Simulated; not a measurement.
Relaxation of CH₅BSi₂ (9 atoms, charge 0, multiplicity 1), to a largest force component of 0.02 eV/Å in at most 50 steps.

Method: RKS PBE-D4/STO-3G.

```xyz
9
Properties=species:S:1:pos:R:3
B 0.531 2.775 -0.373
Si -0.290 1.174 -0.081
C 0.504 -0.505 0.036
Si -0.281 -2.080 0.165
H 1.024 3.790 -0.115
H -0.537 -0.463 -0.282
H 1.588 -0.482 0.082
H 0.401 -3.362 0.330
H -1.726 -2.276 0.105
```

Question: Where does it end, and by what steps?

Answer: It converged. Limits of this set-up: minimal basis. After 39 steps the energy has fallen by 8.539 eV; H9 moved furthest, 2.90 Å. Parted: Si2–H6, Si4–H6. Joined: B1–Si4, Si2–Si4.

| step | energy less start (eV) | largest force component (eV/Å) | accepted |
| --- | --- | --- | --- |
| 0 | 0.0000 | 3.737 | yes |
| 2 | -2.6610 | 1.716 | yes |
| 4 | -3.9262 | 1.649 | yes |
| 6 | -4.4234 | 1.627 | yes |
| 8 | -4.6090 | 0.576 | yes |
| 10 | -4.6562 | 0.801 | yes |
| 12 | -4.7290 | 0.249 | yes |
| 14 | -4.7565 | 0.473 | yes |
| 16 | -4.8557 | 0.535 | yes |
| 18 | -5.0371 | 0.600 | yes |
| 20 | -5.3933 | 0.802 | yes |
| 22 | -5.8812 | 0.486 | yes |
| 24 | -6.1039 | 0.466 | yes |
| 26 | -6.2792 | 1.477 | yes |
| 28 | -6.8920 | 1.242 | yes |
| 30 | -7.4973 | 0.665 | yes |
| 32 | -8.2189 | 0.587 | yes |
| 34 | -8.5000 | 0.684 | yes |
| 36 | -8.4792 | 0.828 | no |
| 38 | -8.5388 | 0.026 | yes |
| 39 | -8.5389 | 0.002 | yes |

```xyz
9
Properties=species:S:1:pos:R:3
B -0.398 1.435 0.259
Si 0.356 0.880 -1.291
C 1.083 -0.777 -0.716
Si -0.429 -0.583 0.441
H -1.038 2.247 0.804
H 1.083 -1.576 -1.474
H 2.031 -0.791 -0.154
H -1.543 -1.498 0.195
H 0.070 -0.766 1.803
```

Run time: 73 s on 1 thread of Arm Neoverse V1, with other jobs on the host, peak memory 0.12 GiB.
